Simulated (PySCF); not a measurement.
**Simulated characterisation data**

[PySCF: coordinates at the GFN2-xTB level; GIAO PBE0/pcSseg-1 shieldings; gas phase; one computed conformer; non-relativistic Hamiltonian; averaged over atoms made equivalent by symmetry, fast rotation or ring inversion]

Referencing at the same level of theory: TMS for ¹H and ¹³C. Splittings of carbon signals by F and P are missing where no couplings were computed. Where no couplings were computed, multiplicities follow the n + 1 count of equivalent neighbours, and m marks all less simple cases (inequivalent or close neighbours, rings, F or P nearby). Shifts are as computed. Against solution values, carbons near 30 ppm lie about +3 ppm off and those near 130 ppm about +5 ppm. Of 1309 compounds with measured shifts, 239 miss one by over three times the rms of a fit or turn the order of signals round; such compounds aren't used in these exercises.

**1.** `C/C=C(/C#N)O[SiH2]C(C)C`, C7H13NOSi. ¹H NMR (500 MHz, computed): δ 6.03 (q, 1H), 5.08 (d, 2H), 2.05 (d, 3H), 1.29 (d, 6H), 0.79 (m, 1H). ¹³C{¹H} NMR (computed): δ 135.3 (CH), 131.6 (C), 120.5 (C), 19.7 (CH3), 18.4 (CH), 14.6 (CH3).

**2.** `CCC1=C[SiH2]C=CO1`, C6H10OSi. ¹H NMR (500 MHz, computed): δ 7.33 (d, 1H), 5.10 (m, 1H), 4.96 (m, 1H), 4.90 (m, 2H), 2.22 (q, 2H), 1.21 (t, 3H). ¹³C{¹H} NMR (computed): δ 176.0 (C), 161.5 (CH), 97.6 (CH), 93.0 (CH), 38.6 (CH2), 16.8 (CH3).

**3.** SMILES [SiH2](OC)O/C(=C/F)OC, C4H9FO3Si. ¹H NMR (500 MHz, computed): δ 6.87 (m, 1H), 4.81 (s, 2H), 4.12 (s, 3H), 3.88 (s, 3H). ¹³C{¹H} NMR (computed): δ 157.1, 129.0, 58.4, 52.8.

**4.** `C/N=C/[C@@]1([SiH3])C[C@@H]1C(C)=O`, C7H13NOSi. ¹H NMR (500 MHz, computed): δ 8.25 (s, 1H), 4.30 (s, 3H), 3.59 (s, 3H), 3.04 (m, 1H), 2.41 (s, 3H), 1.53 (m, 1H), 0.99 (m, 1H). ¹³C{¹H} NMR (computed): δ 218.3 (C), 172.1 (CH), 50.7 (CH3), 37.2 (CH2), 36.5 (CH), 32.9 (CH3), 24.0 (C).

Cost: 4 timed runs behind this (PBE0/pcSseg-1 NMR shielding; inputs of 18 to 23 atoms) needed 54 s to 3.2 min of wall time each, on one thread of various Arm Neoverse and Intel Xeon processors. The hosts were shared with other jobs.
